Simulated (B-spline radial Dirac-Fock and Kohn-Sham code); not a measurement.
Electron momentum distribution of At⁴⁶⁺: Compton profiles

System: the At⁴⁶⁺ ion, configuration [Kr] 4d3.

These are calculated numbers from a B-spline atomic structure program; the model is the impulse approximation on configuration-average Dirac-Fock orbitals. pz is in atomic units of momentum; subshell profiles are per electron, for a selection of subshells; open shells are spread over both j values by their weights.

```
 pz   J total   J 2p3/2   J 3s1/2   J 4p3/2   J 4d5/2
2.5     1.525    0.0167    0.0565    0.0718    0.0561
  3     1.472    0.0167    0.0535    0.0683    0.0558
  4     1.343    0.0166    0.0466    0.0576    0.0539
  5     1.198    0.0166    0.0390    0.0436    0.0498
  7    0.9267    0.0165    0.0247    0.0189    0.0349
 10    0.6609    0.0161    0.0107   0.00760    0.0123
 15    0.4069    0.0146   0.00516   0.00556   0.00335
 20    0.2456    0.0123   0.00484   0.00161   0.00301
 30    0.1021   0.00696   0.00170  0.000524  0.000935
 40   0.04958   0.00336  0.000345  0.000386  0.000209
 60   0.01624  0.000710  0.000161  9.03e-05  1.35e-05
100  0.003613  4.79e-05  7.07e-05  5.53e-06    < 1e-6
```

Q: What is the peak value J(0), and which subshell contributes most to it?

A: J(0) = 1.648. The 4p3/2 subshell gives the largest part, 18 %.

Mean momentum ⟨p⟩ by subshell (a.u.): 1s1/2 96.3, 2s1/2 34.3, 2p1/2 44.9, 2p3/2 37.7, 3s1/2 17.5, 3p1/2 20.8, 3p3/2 18.7, 3d3/2 22.4, 3d5/2 21.7, 4s1/2 10.5, 4p1/2 11.8, 4p3/2 11.1, 4d3/2 12.5, 4d5/2 12.3.
